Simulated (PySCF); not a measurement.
The same groups moved round the core (furan fluoro+boryl). All species are isolated molecules in the gas phase. One relaxed conformer stands for each flexible species; it need not be the lowest. Strings in code marks are SMILES.

The LUMO from two functionals at the same geometries (B3LYP-D3(BJ)/def2-SVP), both in PySCF: PBE-D3(BJ)/def2-TZVP and M06-2X/def2-TZVP. 

```json
[
 {"species": "`Bc1cc(F)co1`", "PBE-D3(BJ)/def2-TZVP (eV)": "-3.04", "M06-2X/def2-TZVP (eV)": "-1.37"},
 {"species": "`Bc1ccoc1F`", "PBE-D3(BJ)/def2-TZVP (eV)": "-2.65", "M06-2X/def2-TZVP (eV)": "-0.84"},
 {"species": "`Bc1coc(F)c1`", "PBE-D3(BJ)/def2-TZVP (eV)": "-2.83", "M06-2X/def2-TZVP (eV)": "-1.03"},
 {"species": "`Bc1cocc1F`", "PBE-D3(BJ)/def2-TZVP (eV)": "-2.84", "M06-2X/def2-TZVP (eV)": "-1.02"}
]
```

Over these rows, drawn at random from the members with no instability flagged (it was tested for open shells, ions and some series alone), PBE minus M06-2X: mean -1.78 eV, from -1.82 eV to -1.67 eV.
